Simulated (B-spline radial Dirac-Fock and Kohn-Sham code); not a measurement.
**Sg³⁺: M5-N45N45 lines in intermediate coupling**

System: seaborgium as Sg³⁺, configuration [Rn] 5f14 6d3 (predicted ground configuration).

The run's input, task.json:

```json
{"items": [{
  "Z": 106,
  "q": 3,
  "cfg": [[1, 0, 2], [2, 0, 2], [2, 1, 6], [3, 0, 2], [3, 1, 6], [3, 2, 10], [4, 0, 2], [4, 1, 6], [4, 2, 10], [4, 3, 14], [5, 0, 2], [5, 1, 6], [5, 2, 10], [5, 3, 14], [6, 0, 2], [6, 1, 6], [6, 2, 3]],
  "A": 269,
  "rrms": 5.9666,
  "do": ["binding", "quiet", "double"]
}]}
```

Launch: `python xray_run.py task.json out`

These are calculated numbers from an atomic code on a B-spline grid; the model is Dirac-Fock (average of configuration) total-energy differences with a finite nucleus, the Breit interaction including its frequency dependence, and self-energy and vacuum-polarisation corrections. The two-hole levels come from diagonalising the Coulomb interaction among the jj configurations; intensities are independent-particle Coulomb rates. Kinetic energies are from the vacuum level. Correlation energy is missing from these numbers. Open outer shells are spectators and are not coupled to the holes.

```
kinetic energy (eV)  J  leading jj holes (weight)  leading LS term (weight)
             2522.4  0                N4N4 (1.00)                ³P0 (0.55)
             2536.8  2                N4N4 (1.00)                ³F2 (0.64)
             2621.7  4                N4N5 (1.00)                ¹G4 (0.83)
             2622.6  1                N4N5 (1.00)                ³P1 (1.00)
             2625.1  2                N4N5 (1.00)                ³P2 (0.51)
             2630.9  3                N4N5 (1.00)                ³F3 (1.00)
             2702.7  0                N5N5 (1.00)                ¹S0 (0.55)
             2715.1  2                N5N5 (1.00)                ¹D2 (0.48)
             2720.2  4                N5N5 (1.00)                ³F4 (0.83)
```

The intensity is shared as follows: 2720.2 eV 26.6 %, 2621.7 eV 21.4 %, 2715.1 eV 18.8 %, 2630.9 eV 10.5 %, 2625.1 eV 10.0 %, 2622.6 eV 6.4 %, 2702.7 eV 5.6 %, 2536.8 eV 0.5 %, 2522.4 eV 0.1 %.

The strongest line, by its leading LS label ³F4, lies at 2720.2 eV. The mean weight of the leading component is 1.00 in jj and 0.71 in LS coupling, so jj labels describe these levels better.
